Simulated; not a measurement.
Reactions of `S[SiH2][GeH2][I]`.

Calculated with an electronic-structure code (gas phase, PBE0-D4/def2-TZVP geometries, no zero-point term in ΔE). CCSD(T)/CBS adds triple-zeta CCSD(T) − MP2 to the extrapolated MP2 energy (def2 sets, frozen cores). This one scheme is used for every species, atoms too. For atomizations the MP2-based limit and the directly extrapolated one differ by several kJ/mol either way, and by 10 to 25 for some Ge, Se and Sn compounds, so smaller differences from it don't rank the levels. Functionals use def2-TZVPP. No spin–orbit coupling; open shells (•) take unrestricted orbitals. Spin–orbit coupling would lower the free atoms: a little for S, Si; clearly for Ge; strongly for I. Elements past krypton have def2 core potentials. Bonds to Ge, I are less sure, by a few kJ/mol each and by 10 to 20 or more in all where they break to atoms, as the def2 sets lack core-valence functions. Scalar relativity is left out up to krypton. Each species was taken in one conformer, which may not be the lowest.

```csv
reaction,MP2/CBS(def2) (kJ/mol),ωB97X-V (kJ/mol),HF/CBS(def2) (kJ/mol)
`S[SiH2][GeH2][I]` → Ge• + 5 H• + I• + S• + Si•,2455,2458,1762
`S[SiH2][GeH2][I]` + H–F → `[F][GeH2][I]` + `[SiH3]S`,-16,-38,-70
`S[SiH2][GeH2][I]` → `[GeH2][I]`• + `[SiH2]S`•,332,314,213
`S[SiH2][GeH2][I]` + H₂O → `[OH][GeH2][I]` + `[SiH3]S`,6,-8,-35
`S[SiH2][GeH2][I]` + H₂O → `[OH][GeH2][SiH2]S` + HI,90,66,66
`S[SiH2][GeH2][I]` + H₂ → `[GeH3][I]` + `[SiH3]S`,19,2,-35
`S[SiH2][GeH2][I]` → `[GeH3][I]` + `[SiH]S`,210,197,162
`S[SiH2][GeH2][I]` + `C=N` → `C=N[SiH2]S` + `[GeH3][I]`,-14,-17,-41
`S[SiH2][GeH2][I]` + HCl → `[Cl][GeH2][I]` + `[SiH3]S`,-40,-47,-75
`S[SiH2][GeH2][I]` + `C=NC` → `C/N=C\[SiH2]S` + `[GeH3][I]`,48,41,36
```

Give the CCSD(T)/CBS values in the same order. (An estimate is asked.)

The calculation gave: 2454, -19, 322, 5, 80, 12, 192, -11, -38, 47 kJ/mol.

Largest T1 diagnostic: 0.016, for `[SiH]S`.

Wall-clock times of runs on species here (2 to 12 atoms): PBE0-D4/def2-TZVPP single point (19 runs), 0.05 to 5.5 s each; wB97X-V/def2-TZVPP single point (19 runs), 0.15 to 15 s each; PBE0-D4/def2-TZVP relaxation (19 runs), 0.15 to 58 s each; PBE0-D4/def2-TZVP vibrational analysis (17 runs), 0.15 s to 2.8 min each. They ran on 2 to 4 threads of various AMD EPYC and Intel Xeon processors (where recorded). Some hosts were shared, and the program was a development build.
